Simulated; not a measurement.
`C=[C]([SiH3])[InH][Cl]`, charge 0, multiplicity 1.

(1) Give a relaxed structure at PBE0-D4/def2-TZVP. (An estimate is asked.)

Answers

(1) Computed: 
Z-matrix (Å, degrees):
```
Si
C 1 1.856
H 1 1.489 2 110.0
H 1 1.489 2 110.0 3 117.9
H 1 1.489 2 110.6 3 -121.1
In 2 2.132 1 122.1 3 -59.1
C 2 1.336 1 121.7 3 120.9
Cl 6 2.356 2 108.5 1 -180.0
H 6 1.704 2 138.1 1 0.0
H 7 1.089 2 123.0 1 -180.0
H 7 1.091 2 121.6 1 0.0
```
Point group Cs.
This is one stationary point; other conformers may exist.

Wall-clock times of runs on this molecule (11 atoms): PBE0-D4/def2-TZVP relaxation, 26 s; PBE0-D4/def2-TZVP vibrational analysis, 90 s. They ran on 4 threads of AMD EPYC 9R45. The hosts were shared, and the program was a development build.
